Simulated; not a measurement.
Reactions of `O[SiH2][AlH][Cl]`.

Computed with an electronic-structure code on PBE0-D4/def2-TZVP structures; ΔE is electronic, products minus reactants. CCSD(T)/CBS is the MP2 limit (def2-TZVPP, def2-QZVPP) plus CCSD(T) − MP2 in def2-TZVPP, frozen cores. This one scheme is used for every species. Functionals use def2-TZVPP. For As, Ge outer-core shells are correlated without core-valence functions, which leaves a few kJ/mol of doubt a bond. Scalar relativity is left out up to krypton. One conformer a species, not always the lowest.

```tsv
reaction	MP2/CBS(def2) (kJ/mol)	PBE-D4 (kJ/mol)	CCSD(T)/CBS(def2) (kJ/mol)
`O[SiH2][AlH][Cl]` + `C#[C][GeH2][OH]` → `O[SiH2]C#[C][GeH2][OH]` + `[AlH2][Cl]`	-62	-38	-53
`O[SiH2][AlH][Cl]` + arsine → `O[SiH2][AsH2]` + `[AlH2][Cl]`	-43	-22	-33
`O[SiH2][AlH][Cl]` + `OBS` → `SB[O][AlH][Cl]` + silanol	-162	-124	-153
`O[SiH2][AlH][Cl]` + `F[SiH3]` → `F[SiH2][AlH][Cl]` + silanol	5	6	4
`O[SiH2][AlH][Cl]` + CH₃NH₂ → `C[NH][AlH][Cl]` + silanol	-116	-85	-106
`O[SiH2][AlH][Cl]` + `CN[SiH2]O` → `CN([SiH2]O)[SiH2]O` + `[AlH2][Cl]`	-87	-55	-78
`O[SiH2][AlH][Cl]` + `C#C[SiH2]O` → `O[SiH2]C#C[SiH2]O` + `[AlH2][Cl]`	-58	-33	-49
`O[SiH2][AlH][Cl]` + `OBF` → `O[SiH2]OBF` + `[AlH2][Cl]`	-122	-85	-114
`O[SiH2][AlH][Cl]` + `[F][GeH3]` → `O[SiH2][GeH2][F]` + `[AlH2][Cl]`	-17	-10	-14
```

Largest T1 diagnostic: 0.013, for `OBS`.

Wall times of runs on species here (4 to 15 atoms): PBE-D4/def2-TZVPP single point (21 runs), 0.35 to 14 s each on 2 to 4 threads, plus one NVIDIA H100 GPU for 2 of the runs; PBE0-D4/def2-TZVP vibrational analysis (18 runs), 2.9 s to 4.2 min each on 2 to 4 threads. They ran on various AMD EPYC, Arm Neoverse and Intel Xeon processors (where recorded). Some hosts and some GPUs were shared with other jobs. The program was a development build.
